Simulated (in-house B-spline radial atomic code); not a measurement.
Spin-orbit splittings of orbital energies (j = l + 1/2 less j = l - 1/2) and ratios of mean radii (lower j over upper j) along the 25-electron series, configuration [Ar] 3d7. Computed with an all-electron radial atomic-structure program (B-spline basis): Dirac-Hartree-Fock, average of the configuration, finite nuclei.

```json
{"ion": "Pa66+", "Z": "91", "splitting of 3p (eV)": "915", "radius ratio of 3p": "0.89524", "splitting of 2p (eV)": "3662.44", "radius ratio of 2p": "0.82413", "splitting of 3d (eV)": "190.64", "radius ratio of 3d": "0.96473"}
{"ion": "U67+", "Z": "92", "splitting of 3p (eV)": "968.13", "radius ratio of 3p": "0.8924", "splitting of 2p (eV)": "3866.12", "radius ratio of 2p": "0.81949", "splitting of 3d (eV)": "200.62", "radius ratio of 3d": "0.9639"}
{"ion": "Np68+", "Z": "93", "splitting of 3p (eV)": "1024.03", "radius ratio of 3p": "0.8895", "splitting of 2p (eV)": "4080.1", "radius ratio of 2p": "0.81475", "splitting of 3d (eV)": "211", "radius ratio of 3d": "0.96305"}
{"ion": "Pu69+", "Z": "94", "splitting of 3p (eV)": "1082.71", "radius ratio of 3p": "0.88653", "splitting of 2p (eV)": "4304.39", "radius ratio of 2p": "0.80991", "splitting of 3d (eV)": "221.79", "radius ratio of 3d": "0.96219"}
{"ion": "Am70+", "Z": "95", "splitting of 3p (eV)": "1144.4", "radius ratio of 3p": "0.88348", "splitting of 2p (eV)": "4539.89", "radius ratio of 2p": "0.80497", "splitting of 3d (eV)": "233", "radius ratio of 3d": "0.96132"}
{"ion": "Cm71+", "Z": "96", "splitting of 3p (eV)": "1209.27", "radius ratio of 3p": "0.88037", "splitting of 2p (eV)": "4787.17", "radius ratio of 2p": "0.79993", "splitting of 3d (eV)": "244.63", "radius ratio of 3d": "0.96044"}
{"ion": "Bk72+", "Z": "97", "splitting of 3p (eV)": "1277.39", "radius ratio of 3p": "0.87718", "splitting of 2p (eV)": "5046.57", "radius ratio of 2p": "0.79478", "splitting of 3d (eV)": "256.71", "radius ratio of 3d": "0.95955"}
{"ion": "Cf73+", "Z": "98", "splitting of 3p (eV)": "1348.97", "radius ratio of 3p": "0.87392", "splitting of 2p (eV)": "5318.78", "radius ratio of 2p": "0.78952", "splitting of 3d (eV)": "269.24", "radius ratio of 3d": "0.95865"}
{"ion": "Es74+", "Z": "99", "splitting of 3p (eV)": "1424.19", "radius ratio of 3p": "0.87058", "splitting of 2p (eV)": "5604.53", "radius ratio of 2p": "0.78415", "splitting of 3d (eV)": "282.23", "radius ratio of 3d": "0.95773"}
```

Task: With what power of Z does the column «splitting of 3p (eV)» change over this range?

Result: A fit of the logarithm of its size against log Z from Z = 91 to 99 has slope 5.25. An unscreened hydrogenic electron would give 4 at low Z; screening and relativity both raise the apparent power.

Run times: 9 timed runs behind this took 0.34 to 0.86 s of wall time each (median 0.56 s), on one thread (processor not recorded).
